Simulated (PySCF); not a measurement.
Isomers of C4H10ClFSi.

All values: wB97X-D/def2-SVPD (PySCF) at GFN2-xTB geometries, gas phase, one conformer each. Core orbitals are frozen in the response; Δα² is half the sum of the squared differences of the principal polarisabilities.

Question: Rank by HOMO energy, highest first.
A. `[CH3:1][C@:2]([F:3])([Cl:4])[CH2:5][CH2:6][SiH3:7]` with C1–C2–C5–C6 60°, C2–C5–C6–Si7 176°
B. `[CH3:1][C:2]([CH3:3])([F:4])[SiH2:5][CH2:6][Cl:7]` with C1–C2–Si5–C6 -166°, C2–Si5–C6–Cl7 179°
C. `[CH3:1][C@@H:2]([CH2:3][F:4])[CH2:5][SiH2:6][Cl:7]` with C1–C2–C3–F4 -171°, C1–C2–C5–Si6 170°, C2–C5–Si6–Cl7 -48°
D. `[CH3:1][Si:2]([CH3:3])([F:4])[CH2:5][CH2:6][Cl:7]` with C1–Si2–C5–C6 -64°, Si2–C5–C6–Cl7 180°
E. `[CH3:1][C@:2]([SiH3:3])([Cl:4])[CH2:5][CH2:6][F:7]` with C1–C2–C5–C6 -178°, C2–C5–C6–F7 72°

Answer: B (-9.72 eV), E (-9.85 eV), D (-10.05 eV), C (-10.26 eV), A (-10.49 eV).

Question: Rank by polarisability anisotropy Δα, highest first.
A. `[F:1][CH2:2][C@@H:3]([SiH3:4])[CH2:5][CH2:6][Cl:7]` with F1–C2–C3–Si4 -58°, C2–C3–C5–C6 72°, C3–C5–C6–Cl7 63°
B. `[CH3:1][C:2]([CH3:3])([F:4])[SiH2:5][CH2:6][Cl:7]` with C1–C2–Si5–C6 -166°, C2–Si5–C6–Cl7 179°
C. `[CH3:1][C@:2]([SiH3:3])([Cl:4])[CH2:5][CH2:6][F:7]` with C1–C2–C5–C6 -178°, C2–C5–C6–F7 72°
D. `[CH3:1][C@@H:2]([CH2:3][F:4])[CH2:5][SiH2:6][Cl:7]` with C1–C2–C3–F4 -171°, C1–C2–C5–Si6 170°, C2–C5–Si6–Cl7 -48°
E. `[CH3:1][Si@H:2]([CH2:3][F:4])[CH2:5][CH2:6][Cl:7]` with C1–Si2–C3–F4 78°, C1–Si2–C5–C6 39°, Si2–C5–C6–Cl7 56°
F. `[CH3:1][CH2:2][Si@:3]([CH3:4])([Cl:5])[CH2:6][F:7]` with C1–C2–Si3–C4 -58°, C2–Si3–C6–F7 -69°

Answer: B (4.36 Å³), A (2.60 Å³), D (2.38 Å³), F (1.73 Å³), E (1.15 Å³), C (0.72 Å³).

All values together:

```
               SMILES  μ (D)  HOMO (eV)  LUMO (eV)  α (Å³)  Δα (Å³)
CC[C@@](C)(Cl)[SiH2]F   2.87      -9.93       1.67   12.80     1.95
     CC[Si@](C)(Cl)CF   0.87      -9.99       2.02   12.94     1.73
      CCC[Si@H](F)CCl   0.89     -10.07       1.69   12.80     2.31
      C[Si@H](CF)CCCl   3.06     -10.12       1.93   13.01     1.15
 C[C@@H](CF)C[SiH2]Cl   3.05     -10.26       2.06   12.92     2.38
    CC(C)(F)[SiH2]CCl   2.54      -9.72       1.81   13.34     4.36
 C[C@]([SiH3])(Cl)CCF   2.03      -9.85       1.96   13.17     0.72
      C[Si](C)(F)CCCl   2.99     -10.05       1.87   13.00     4.28
   CC(C)C[Si@@H](F)Cl   2.44     -10.49       1.96   12.56     2.30
 C[C@](F)(Cl)CC[SiH3]   2.37     -10.49       1.84   13.38     2.99
 FC[C@@H]([SiH3])CCCl   0.43     -10.28       2.05   13.25     2.60
```

Conformers: `[CH3:1][CH2:2][C@@:3]([CH3:4])([Cl:5])[SiH2:6][F:7]` with C1–C2–C3–C4 67°, C2–C3–Si6–F7 -38°; `[CH3:1][CH2:2][Si@:3]([CH3:4])([Cl:5])[CH2:6][F:7]` with C1–C2–Si3–C4 -58°, C2–Si3–C6–F7 -69°; `[CH3:1][CH2:2][CH2:3][Si@H:4]([F:5])[CH2:6][Cl:7]` with C1–C2–C3–Si4 -178°, C2–C3–Si4–F5 58°, C3–Si4–C6–Cl7 -61°; `[CH3:1][Si@H:2]([CH2:3][F:4])[CH2:5][CH2:6][Cl:7]` with C1–Si2–C3–F4 78°, C1–Si2–C5–C6 39°, Si2–C5–C6–Cl7 56°; `[CH3:1][C@@H:2]([CH2:3][F:4])[CH2:5][SiH2:6][Cl:7]` with C1–C2–C3–F4 -171°, C1–C2–C5–Si6 170°, C2–C5–Si6–Cl7 -48°; `[CH3:1][C:2]([CH3:3])([F:4])[SiH2:5][CH2:6][Cl:7]` with C1–C2–Si5–C6 -166°, C2–Si5–C6–Cl7 179°; `[CH3:1][C@:2]([SiH3:3])([Cl:4])[CH2:5][CH2:6][F:7]` with C1–C2–C5–C6 -178°, C2–C5–C6–F7 72°; `[CH3:1][Si:2]([CH3:3])([F:4])[CH2:5][CH2:6][Cl:7]` with C1–Si2–C5–C6 -64°, Si2–C5–C6–Cl7 180°; `[CH3:1][CH:2]([CH3:3])[CH2:4][Si@@H:5]([F:6])[Cl:7]` with C1–C2–C4–Si5 -62°, C2–C4–Si5–F6 -164°; `[CH3:1][C@:2]([F:3])([Cl:4])[CH2:5][CH2:6][SiH3:7]` with C1–C2–C5–C6 60°, C2–C5–C6–Si7 176°; `[F:1][CH2:2][C@@H:3]([SiH3:4])[CH2:5][CH2:6][Cl:7]` with F1–C2–C3–Si4 -58°, C2–C3–C5–C6 72°, C3–C5–C6–Cl7 63°.

Timing: 11 timed runs behind this (TDDFT wB97X-D/def2-SVPD; inputs of 17 atoms) took 63 s to 2 min of wall time each (median 74 s), on one thread of various Arm Neoverse processors. The hosts were shared, so the times are rough.
